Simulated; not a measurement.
Reaction (hydrogenolysis of a C–Si bond): `O[SiH](O)C[SiH](F)F` + H₂ → `C[SiH](O)O` + `F[SiH2]F`

Computed with an electronic-structure code on PBE0-D4/def2-TZVP structures; ΔE is electronic, products minus reactants. CCSD(T)/CBS is the MP2 limit (def2-TZVPP, def2-QZVPP) plus CCSD(T) − MP2 in def2-TZVPP, frozen cores. This one scheme is used for every species. DFT in def2-TZVPP. One conformer a species, not always the lowest.

Q: Is it downhill or uphill in electronic energy at CCSD(T)/CBS, and by how much? (Estimate.)

A: The calculation gave: Uphill: ΔE = +1.2 kcal/mol.

Q: What do these levels give: r2SCAN-D4, B2PLYP, r2SCAN, PBE0, HF/def2-TZVPP, MP2/def2-TZVPP, CCSD(T)/def2-TZVPP, HF/def2-QZVPP, MP2/def2-QZVPP, SCS-MP2/def2-QZVPP, HF/CBS(def2), MP2/CBS(def2)? (Best estimate.)

A: Computed: r2SCAN-D4 2.8, B2PLYP -1.2, r2SCAN 2.1, PBE0 -0.4, HF/def2-TZVPP -6.6, MP2/def2-TZVPP 1.5, CCSD(T)/def2-TZVPP 0.6, HF/def2-QZVPP -6.8, MP2/def2-QZVPP 1.8, SCS-MP2/def2-QZVPP -0.3, HF/CBS(def2) -6.8, MP2/CBS(def2) 2.1 kcal/mol.

Largest T1 diagnostic among the species: 0.012.

The D4 term adds +4.3 kcal/mol with B3LYP and +2.4 kcal/mol with PBE0; it sums over pairs of atoms, weighted by their polarisabilities, and B3LYP, whose exchange is more repulsive, gets the larger term. In def2-TZVPP, CCSD(T) changes the Hartree–Fock value by +7.2 kcal/mol (the triples alone add +1.4 kcal/mol) and MP2 changes it by +8.1 kcal/mol.

B3LYP here is the variant with VWN-RPA as its local correlation; programs differ in this.

Wall times of runs on species here (2 to 13 atoms): PBE0-D4/def2-TZVPP single point (4 runs), 0.05 to 3.4 s each on 2 to 4 threads, plus one NVIDIA H100 GPU for one of the runs; PBE0-D4/def2-TZVP relaxation (4 runs), 0.15 to 49 s each on 2 to 4 threads, plus one NVIDIA H100 GPU for one of the runs. They ran on AMD EPYC 7R13 or Arm Neoverse V2 (where recorded). Some hosts and some GPUs were shared, so the times are rough. The program was a development build.
